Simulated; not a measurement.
Initial-state core-level shifts of the berkelium ion Bk+ when its valence configuration changes from [Rn] 5f9 7s1. Method: scalar-relativistic Kohn-Sham, PBE, spin-polarised, spherical densities, point nucleus; open shells are filled with parallel spins first (spin-orbit coupling, left out, can overturn this in heavy ions); computed with a radial shooting solver on a logarithmic mesh with Libxc functionals. Shifts are changes of the shell-averaged eigenvalues in eV (positive: less bound).

valence                       1s       4s       4p       6s
5f9 6d1                   +0.962   +0.982   +0.984   +1.129
5f9 7p1                   -1.610   -1.581   -1.582   -1.661
5f8 7s2                   -6.137   -6.635   -6.628   -4.963
5f9 7s0.5 7p0.5           -0.814   -0.800   -0.800   -0.839
5f8.5 7s1 7p0.5           -3.705   -3.938   -3.935   -3.174
5f8 7s0.5 7p1.5           -8.368   -8.853   -8.845   -7.175
5f8 7p2                   -9.123   -9.596   -9.588   -7.937
5f8.5 6d0.5 7s0.5 7p0.5   -3.102   -3.325   -3.321   -2.497
5f7 7s1.5 7p1.5          -15.216  -16.301  -16.279  -12.309

Cost: 10 timed runs behind this took 0.33 to 0.44 s of wall time each (median 0.36 s), on one thread (processor not recorded).
